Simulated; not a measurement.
# CH2NOSn (SMILES O=C=[N][SnH2]): the energy to break a bond

CH2NOSn has 6 atoms, charge 0, and is taken as a doublet. As SMILES, `O=C=[N][SnH2]`. The shape was relaxed beforehand at PBE0/def2-SVP.

```xyz
6

O     1.6970   -2.1138    1.2060
C     1.0782   -1.2369    0.7351
N     0.4807   -0.3060    0.2632
Sn   -1.1165    0.5600   -0.6665
H    -0.4221    1.3049   -2.0634
H    -1.6752    1.7278    0.4794
```

Wanted: the dissociation energy of the Sn4–N3 bond into singlet SnH2 and doublet NCO (shapes relaxed at PBE0/def2-SVP, no zero-point term). 1 Eh = 2625.50 kJ/mol = 27.2114 eV. Totals in Eh; open shells run unrestricted unless said.

```tsv
level	program	CH2NOSn	singlet SnH2	doublet NCO
U-r2SCAN/def2-SVP (core potential)	unnamed code	-383.420404	-215.523039	-167.788232
UB3LYP/def2-SVP (core potential)	unnamed code	-383.499493	-215.528577	-167.873729
UCCSD(T)/def2-SVP (core potential), 7 core orbitals frozen	unnamed code	-382.141291	-214.594963	-167.444770
```

Q: Work out the dissociation energy at each level.

A: 
1. U-r2SCAN/def2-SVP (core potential): (-215.523039) + (-167.788232) − (-383.420404) = 0.109133 Eh = 286.5 kJ/mol = 2.97 eV.
2. UB3LYP/def2-SVP (core potential): (-215.528577) + (-167.873729) − (-383.499493) = 0.097187 Eh = 255.2 kJ/mol = 2.64 eV.
3. UCCSD(T)/def2-SVP (core potential): (-214.594963) + (-167.444770) − (-382.141291) = 0.101558 Eh = 266.6 kJ/mol = 2.76 eV.

The levels span 255 to 287 kJ/mol; no measured value is set beside them. A fragment with an even electron count was run as a singlet and may have a lower triplet. A bond enthalpy at 298 K also holds the loss of zero-point energy and thermal terms.

Timing: 9 timed runs behind this (inputs of 3 to 6 atoms) took 0.49 to 27 s of wall time each (median 1.4 s), on one thread of Arm Neoverse V1. Launch command of the longest: `dft run run.yaml --threads 1 --pin off --max-ram 3480MiB --events-out events.jsonl --progress --plain --runs-dir runs`. The hosts were shared, and the program was a development build.
